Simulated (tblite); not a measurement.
Species: C5H9Ge (doublet state).
Bonds: C1–C2 (double), C2–Ge3, Ge3–C4, C4–C5, C5–C6, Ge3–C6. Hydrogens: H7, H8 on C1; H9 on C2; H10 on Ge3; H11, H12 on C4; H13 on C5; H14, H15 on C6.
Bond orders are those of one Lewis drawing.

Computed with GFN2-xTB (tblite), gas phase: L-BFGS steps from a force-field or distance-geometry start until the largest atomic force falls under 0.01 eV/Å.

Step 20: E = -463.9232 eV
```
atom  x, y, z in Å  |  force x, y, z in eV/Å
C1      2.2605   -0.2572    0.1628    0.043  -0.022   0.018
C2      1.7279    0.4726   -0.8010   -0.003   0.012  -0.024
Ge3    -0.2222    0.6711   -0.9094   -0.056  -0.011   0.057
C4     -1.2083   -1.0390   -0.5147   -0.046  -0.068  -0.030
C5     -1.4101   -0.5454    0.8708    0.026  -0.030   0.053
C6     -1.0869    0.9031    0.8959   -0.034   0.077   0.043
H7      3.3223   -0.4058    0.2754    0.065   0.003  -0.006
H8      1.6342   -0.7470    0.8933    0.020  -0.005   0.009
H9      2.3512    0.9636   -1.5350    0.008  -0.014   0.022
H10    -0.6330    1.5576   -2.0940   -0.009   0.020  -0.029
H11    -2.1416   -1.1581   -1.0717   -0.028   0.024  -0.039
H12    -0.6775   -1.9912   -0.5770   -0.001  -0.042  -0.018
H13    -1.4716   -1.1742    1.7437    0.032   0.022  -0.042
H14    -0.4772    1.2120    1.7483   -0.001   0.019   0.022
H15    -1.9722    1.5458    0.8906   -0.017   0.016  -0.037
```

Step 21: E = -463.9244 eV
```
atom  x, y, z in Å  |  force x, y, z in eV/Å
C1      2.2637   -0.2571    0.1627    0.045  -0.016   0.006
C2      1.7272    0.4721   -0.8000    0.003   0.003  -0.011
Ge3    -0.2226    0.6693   -0.9062   -0.003  -0.002   0.020
C4     -1.2087   -1.0400   -0.5135   -0.050  -0.059  -0.030
C5     -1.4000   -0.5477    0.8735    0.004  -0.025   0.036
C6     -1.0868    0.9029    0.8962   -0.051   0.060   0.054
H7      3.3266   -0.4038    0.2723    0.051   0.004  -0.006
H8      1.6402   -0.7491    0.8955    0.033   0.012  -0.014
H9      2.3451    0.9659   -1.5379    0.013  -0.033   0.049
H10    -0.6214    1.5571   -2.0941   -0.025   0.022  -0.029
H11    -2.1453   -1.1481   -1.0673   -0.038   0.015  -0.036
H12    -0.6860   -1.9962   -0.5828    0.003  -0.032  -0.016
H13    -1.4742   -1.1749    1.7450    0.037   0.005  -0.012
H14    -0.4857    1.2191    1.7514    0.014   0.021   0.020
H15    -1.9765    1.5386    0.8831   -0.035   0.025  -0.031
```

Step 22: E = -463.9254 eV
```
atom  x, y, z in Å  |  force x, y, z in eV/Å
C1      2.2670   -0.2570    0.1623    0.040  -0.007  -0.006
C2      1.7272    0.4717   -0.7996    0.009  -0.013   0.014
Ge3    -0.2231    0.6680   -0.9035    0.032   0.005  -0.011
C4     -1.2101   -1.0420   -0.5129   -0.041  -0.027  -0.014
C5     -1.3907   -0.5498    0.8761   -0.019  -0.010   0.007
C6     -1.0877    0.9035    0.8977   -0.051   0.018   0.043
H7      3.3308   -0.4025    0.2701    0.034   0.007  -0.009
H8      1.6452   -0.7501    0.8963    0.042   0.019  -0.024
H9      2.3416    0.9671   -1.5393    0.018  -0.038   0.055
H10    -0.6124    1.5573   -2.0952   -0.034   0.017  -0.020
H11    -2.1494   -1.1407   -1.0640   -0.038   0.007  -0.024
H12    -0.6927   -2.0010   -0.5879   -0.004  -0.015  -0.013
H13    -1.4767   -1.1756    1.7461    0.042  -0.010   0.013
H14    -0.4921    1.2256    1.7544    0.015   0.022   0.012
H15    -1.9813    1.5333    0.8774   -0.045   0.026  -0.022
```

Problem. Estimate the geometry and energy of step 23. (The exact step hangs on the optimiser's Hessian estimate; all steps are aligned on step 22, rigid shifts and turns removed.)

Solution. E = -463.9261 eV, largest force 0.063 eV/Å
```
atom  x, y, z in Å  |  force x, y, z in eV/Å
C1      2.2702   -0.2571    0.1620    0.033   0.000  -0.013
C2      1.7271    0.4710   -0.7987    0.014  -0.024   0.031
Ge3    -0.2233    0.6671   -0.9016    0.039   0.006  -0.027
C4     -1.2120   -1.0439   -0.5127   -0.024   0.010   0.004
C5     -1.3846   -0.5513    0.8778   -0.036   0.010  -0.023
C6     -1.0894    0.9044    0.8995   -0.039  -0.021   0.017
H7      3.3346   -0.4013    0.2684    0.024   0.009  -0.012
H8      1.6496   -0.7506    0.8967    0.044   0.016  -0.021
H9      2.3395    0.9671   -1.5391    0.026  -0.032   0.045
H10    -0.6073    1.5578   -2.0963   -0.035   0.010  -0.009
H11    -2.1528   -1.1355   -1.0628   -0.032   0.000  -0.010
H12    -0.6974   -2.0046   -0.5916   -0.017   0.002  -0.010
H13    -1.4771   -1.1761    1.7468    0.044  -0.026   0.036
H14    -0.4963    1.2303    1.7568    0.004   0.019   0.002
H15    -1.9852    1.5307    0.8729   -0.045   0.020  -0.011
```

The energy changes by -0.0007 eV. The first-order estimate −F·Δx gives -0.0010 eV and the mean of the old and new forces, exact on a quadratic surface, -0.0008 eV. The step makes an angle of 71° with the force vector and moves no atom by more than 0.007 Å.

The cost below is that of the whole relaxation. Hardware: one thread, Arm Neoverse V2 (aarch64), shared host with 32 logical CPUs at a one-minute load of 14. Cost: 0.33 s wall.
